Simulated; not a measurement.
Task: All-electron atom: Rg I in [Rn] 5f14 6d9 7s1 7d1 (a chosen configuration; the ground configuration is not known). All-electron calculation, Dirac Kohn-Sham, PBE, spin-unpolarised, spherical densities, finite nucleus; open shells are shared between the two j in proportion to 2j + 1; Fermi nuclear charge, rms radius 6.05 fm (estimated from 0.836 A^(1/3) + 0.57 fm). Program: a radial shooting solver on a logarithmic mesh with Libxc functionals. Some entries of the table are withheld. Estimate them.

orbital  occ.  eigenvalue (hartree)  <1/r> (bohr^-1)  r(max) (bohr)
1s1/2       2             -6861.821            181.6       0.005412
2s1/2       2             -1387.745            48.51        0.03526
2p1/2       2             -1352.444            49.16        0.02312
2p3/2       4             -973.9662            28.44        0.03495
3s1/2       2             -370.6984            17.03         0.1014
3p1/2       2             -353.2196            17.09        0.09223
3p3/2       4             -261.9467            11.58         0.1152
3d3/2       4             -234.2803              (1)        0.08712
3d5/2       6             -218.4977              (2)        0.09276
4s1/2       2             -105.2185            7.246         0.2246
4p1/2       2             -96.64557            7.176         0.2188
4p3/2       4             -70.75549            5.303         0.2609
4d3/2       4             -57.34618            5.135         0.2469
4d5/2       6             -53.12184            4.837         0.2577
4f5/2       6             -35.51314            4.622         0.2110
4f7/2       8             -34.27573            4.511         0.2156
5s1/2       2             -26.99597            3.340         0.4483
5p1/2       2             -23.18036            3.240         0.4525
5p3/2       4             -15.83978            2.514         0.5320
5d3/2       4             -10.26433            2.309         0.5508
5d5/2       6              -9.21908            2.186         0.5734
6s1/2       2              -4.86425            1.471         0.8943
6p1/2       2              -3.51598            1.357         0.9409
5f5/2       6                   (3)            1.801         0.6211
5f7/2       8                   (4)            1.754         0.6338
6p3/2       4              -2.04338            1.040          1.138
6d3/2     3.6              -0.55282           0.7663            (5)
7s1/2       1              -0.51696           0.5295          2.102
6d5/2     5.4              -0.44442           0.7060            (6)
7p1/2       0              -0.25726           0.4221          2.489
7p3/2       0              -0.14284           0.3051          3.307
7d3/2     0.4              -0.02704           0.1161            (7)
7d5/2     0.6              -0.02606           0.1124            (8)

Result: 
(1) 3d3/2 <1/r> (bohr^-1): 11.48
(2) 3d5/2 <1/r> (bohr^-1): 10.64
(3) 5f5/2 eigenvalue (hartree): -2.68864
(4) 5f7/2 eigenvalue (hartree): -2.47457
(5) 6d3/2 r(max) (bohr): 1.386
(6) 6d5/2 r(max) (bohr): 1.474
(7) 7d3/2 r(max) (bohr): 9.207
(8) 7d5/2 r(max) (bohr): 9.473

Time and hardware: the run behind this took 0.28 s on one thread (processor not recorded).
